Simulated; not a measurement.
`FCCCC(F)F`, relaxed with RKS PBE-D4/def2-SVP from a rough embedded geometry. The force threshold is 0.03 eV/Å; the program also tests the step.

Total charge 0; spin multiplicity 1.

Start:

```xyz
14

F    -0.976    1.079    1.312
C    -0.814    1.505    0.057
C     0.381    0.813   -0.511
C     0.294   -0.712   -0.577
C     0.229   -1.423    0.709
F     0.125   -2.784    0.478
F     1.438   -1.257    1.349
H    -0.633    2.582    0.138
H    -1.696    1.253   -0.541
H     1.288    0.997    0.126
H     0.623    1.196   -1.508
H     1.086   -1.123   -1.213
H    -0.736   -0.947   -1.180
H    -0.609   -1.178    1.360
```

Problem. By how much does the energy fall, and how many steps does the optimiser take? (Best estimate.)

Solution. The calculation gave: 41.31 kJ/mol, in 5 steps, 1 of them rejected.

Problem. Which bonds change most? (An estimate is asked.)

Solution. Computed: C4–H13 from 1.217 to 1.112 Å; F1–C2 from 1.335 to 1.396 Å; C4–C5 from 1.470 to 1.520 Å; C2–C3 from 1.493 to 1.519 Å.

Problem. Give the relaxed structure. (Best estimate.)

Solution. The program gave:
```xyz
14

F    -1.059    1.117    1.380
C    -0.796    1.525    0.071
C     0.405    0.789   -0.500
C     0.242   -0.730   -0.624
C     0.243   -1.480    0.699
F     0.183   -2.828    0.452
F     1.416   -1.229    1.369
H    -0.609    2.622    0.083
H    -1.709    1.333   -0.538
H     1.299    1.013    0.120
H     0.606    1.216   -1.505
H     1.077   -1.155   -1.219
H    -0.698   -0.985   -1.159
H    -0.599   -1.208    1.371
```
